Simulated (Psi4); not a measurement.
F₆S, charge +1, doublet, at a GFN2-xTB geometry (a state made from the parent by changing its charge; the spin is typed, not shown lowest), with bond 3-2 at 1.25 times its length.

Input for Psi4:
```
memory 2 GB

molecule {
1 2
  F     0.61461708   -0.46837911   -1.41638180
  S    -0.00000000    0.00000000   -0.00000000
  F     1.64630977   -0.68637177    0.94136504
  F    -0.70064358   -1.44304663    0.17316332
  F    -1.31704782    0.54909742   -0.75309203
  F     0.70064358    1.44304663   -0.17316332
  F    -0.61461708    0.46837911    1.41638180
}

set basis 3-21g
set reference uhf
set stability_analysis check
set scf_type pk

energy('scf')
print_variables()
```

Q: Predict the nuclear repulsion energy from HF/3-21G (Psi4 1.11).

A: 528.9611 Eh

The SCF converged on an unstable UHF solution, not on the lowest one.

Q: Give the total energy of this solution at the level HF/3-21G.

A: -987.9722 Eh

Q: Give the <S^2> at the level HF/3-21G.

A: 0.768

The stability check gives a negative eigenvalue (-0.152), so a lower UHF solution exists at this geometry. The total energy and <S^2> above aren't those of the UHF ground state.
